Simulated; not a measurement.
Geometry optimisation, RKS PBE-D4/def2-SVP.

Input:

```yaml
crystal:
  periodic: [false, false, false]
  atoms:
    - { symbol: B, position_ang: [-1.0227, -2.1787, -0.2665] }
    - { symbol: B, position_ang: [-0.1018, -0.7985, -0.3073] }
    - { symbol: S, position_ang: [1.4938, -0.304, 0.5823] }
    - { symbol: C, position_ang: [1.3954, 1.4462, 0.1574] }
    - { symbol: Sb, position_ang: [-0.3753, 1.2962, -1.0943] }
    - { symbol: Cl, position_ang: [-1.8729, 1.8165, 0.7381] }
    - { symbol: H, position_ang: [-2.0805, -2.1182, -0.8407] }
    - { symbol: H, position_ang: [-0.693, -3.0807, 0.3065] }
    - { symbol: H, position_ang: [1.1339, 2.067, 1.1067] }
    - { symbol: H, position_ang: [2.76765, -0.44903, 1.09287] }
basis:
  gaussian: { orbitals: def2-SVP }
hamiltonian:
  xc: pbe
  dispersion: d4
relax:
  f_tol: 0.02
  max_steps: 50
```

Command:

```bash
$ dft run input.yaml --threads 2 --pin off --max-ram 3072MiB --backend cpu --events-out ev --progress --plain --runs-dir out
```

Q: Where does it end, and by what steps?

A: The run converged. After 38 steps the energy has fallen by 4.202 eV; H9 moved furthest, 1.96 Å. Joined: B1–Sb5 (3.63 → 2.44 Å), B2–C4 (2.74 → 1.49 Å).

```
step  energy less start (eV)  largest force component (eV/Å)  accepted
   0                  0.0000                           2.684       yes
   2                 -0.8625                           0.932       yes
   4                 -1.1604                           0.217       yes
   6                 -1.2394                           0.404       yes
   8                 -1.2649                           0.474       yes
  10                 -1.2810                           1.014        no
  12                 -1.3570                           0.148       yes
  14                 -1.4451                           0.456       yes
  16                 -1.5518                           0.978       yes
  18                 -1.6850                           0.292       yes
  20                 -1.8115                           0.433       yes
  22                 -2.5829                           1.290       yes
  24                 -3.2482                           4.994       yes
  26                 -3.7337                           0.535       yes
  28                 -3.8651                           0.479       yes
  30                 -4.1257                           0.293       yes
  32                 -4.1780                           0.169       yes
  34                 -4.2015                           0.045       yes
  36                 -4.2021                           0.027       yes
  38                 -4.2023                           0.017       yes
```

```xyz
10
Properties=species:S:1:pos:R:3
B -0.764 -1.601 -0.528
B 0.560 -0.761 -0.080
S 1.060 0.284 1.693
C 1.091 0.635 -0.127
Sb -1.152 0.804 -0.703
Cl -1.955 1.463 1.482
H -0.847 -1.853 -1.728
H -1.485 -2.211 0.239
H 1.865 1.297 -0.540
H 2.271 -0.361 1.766
```

Run time: 99 s on 2 threads of Intel(R) Xeon(R) Platinum 8488C (Sapphire Rapids) (shared host), peak memory 0.21 GiB.
